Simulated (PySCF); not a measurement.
C₄H₁₁OSi (doublet state).
Cartesian coordinates in Å at the GFN2-xTB level; atoms count from 1:
```xyz
17
C4H11OSi angstrom
C      2.374    0.539   -0.826
O      1.235   -0.156   -0.908
Si    -0.171   -0.136   -0.049
C     -1.184   -1.480   -0.923
C      0.153   -0.553    1.787
C     -1.004    1.580   -0.150
H      2.504    1.295   -0.076
H      3.132    0.304   -1.545
H     -1.340   -1.243   -1.971
H     -0.691   -2.445   -0.875
H     -2.159   -1.584   -0.461
H      0.632   -1.523    1.891
H     -0.767   -0.579    2.361
H      0.805    0.183    2.250
H     -0.373    2.352    0.282
H     -1.204    1.863   -1.180
H     -1.950    1.596    0.383
```

The hyperfine couplings belong to this conformer and change with its torsions.

The species is `[CH2]O[Si](C)(C)C` [radical].

The calculation used UKS B3LYP, pcH-1 on C H O Si, non-relativistic, mean-field spin-orbit, GIAO (PySCF 2.14.0). Geometry: GFN2-xTB, one conformer, isolated molecule. GFN2-xTB frequencies show an imaginary mode (100i cm⁻¹), so this geometry is no minimum at that level. Couplings are sensitive to structure, and on GFN2-xTB geometries they can be far from those on DFT ones. The SCF solution wasn't tested for stability.

Largest spin populations (Mulliken): C1 (+0.97) and O2 (+0.10). C1 is the only atom above +0.15. The angles at C1 add up to 360.0°, so it is planar; its axial dipolar tensor and the negative couplings of its protons fit spin in a p orbital normal to that plane.

(1) Find Q in a(H) = Q·ρ(C) for the protons on the planar carbons that carry spin.

Results:

(1) 
```
 H   C    ρ(C)  a(H) (G)  a/ρ (G)
H7  C1  +0.973    -23.01    -23.7
H8  C1  +0.973    -23.46    -24.1
```

These protons share one ρ (within 0.01), so their mean ratio, Q = -23.9 G, is no test of linearity. In every row coupling and population have opposite signs.

Couplings in gauss use g_iso = 2.0033.

The PySCF run behind this (17 atoms in its input) needed 59 s of wall time on one thread of Arm Neoverse V2, with a peak memory of 1 GiB. The host was shared, so the time is rough.
